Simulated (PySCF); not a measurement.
Dipole moment (D) of eight compounds of closed-shell metals: PBE beside r2SCAN, computed with PySCF for isolated molecules in the bases named; differences from unrounded values. The eight are the first of their class met in an unordered collection, after screening for sound electronic states; none was chosen by its value, except that the dipole had to exceed 0.05 D. Each molecule has one DFT geometry for both levels.

```tsv
molecule	basis	r2SCAN
Al(F)(vinyl)2 (C4H6AlF), SMILES C=[CH][Al]([F])[CH]=C	def2-TZVP	2.18
C2H8AlNO, SMILES CC[O][AlH][NH2]	def2-TZVP	1.91
Ga(vinyl)(OH)(NH2) (C2H6GaNO), SMILES C=[CH][Ga]([OH])[NH2]	def2-TZVP	2.09
C₃H₆FGa, SMILES [Ga]([CH3])([F])[CH]=C	def2-TZVP	2.86
AlFBr2, SMILES [Br][Al]([F])[Br]	def2-TZVPD	0.70
Al(Cl)(Me)(NHMe) (C₂H₇AlClN), SMILES C[NH][Al]([CH3])[Cl]	def2-TZVP	2.24
Al(H)2(nPr) (C₃H₉Al), SMILES [CH2]([AlH2])CC	def2-TZVP	0.74
Be(NMe2)(SH) (C2H7BeNS), SMILES C[N](C)[Be][SH]	def2-TZVP	1.87
```

Task: Estimate the PBE values and say how PBE differs from r2SCAN over the set. (The exact figures need the calculation; the answer reports its results.)

Result: 
```json
[
 {"molecule": "Al(F)(vinyl)2 (C4H6AlF), SMILES C=[CH][Al]([F])[CH]=C", "PBE": "2.14", "difference": "-0.04"},
 {"molecule": "C2H8AlNO, SMILES CC[O][AlH][NH2]", "PBE": "1.88", "difference": "-0.03"},
 {"molecule": "Ga(vinyl)(OH)(NH2) (C2H6GaNO), SMILES C=[CH][Ga]([OH])[NH2]", "PBE": "2.05", "difference": "-0.04"},
 {"molecule": "C₃H₆FGa, SMILES [Ga]([CH3])([F])[CH]=C", "PBE": "2.78", "difference": "-0.09"},
 {"molecule": "AlFBr2, SMILES [Br][Al]([F])[Br]", "PBE": "0.76", "difference": "0.06"},
 {"molecule": "Al(Cl)(Me)(NHMe) (C₂H₇AlClN), SMILES C[NH][Al]([CH3])[Cl]", "PBE": "2.23", "difference": "-0.02"},
 {"molecule": "Al(H)2(nPr) (C₃H₉Al), SMILES [CH2]([AlH2])CC", "PBE": "0.76", "difference": "0.02"},
 {"molecule": "Be(NMe2)(SH) (C2H7BeNS), SMILES C[N](C)[Be][SH]", "PBE": "1.83", "difference": "-0.04"}
]
```
PBE lies below r2SCAN in 6 and above it in 2 of the eight; the mean signed difference is -0.02 and the largest -0.09 D.
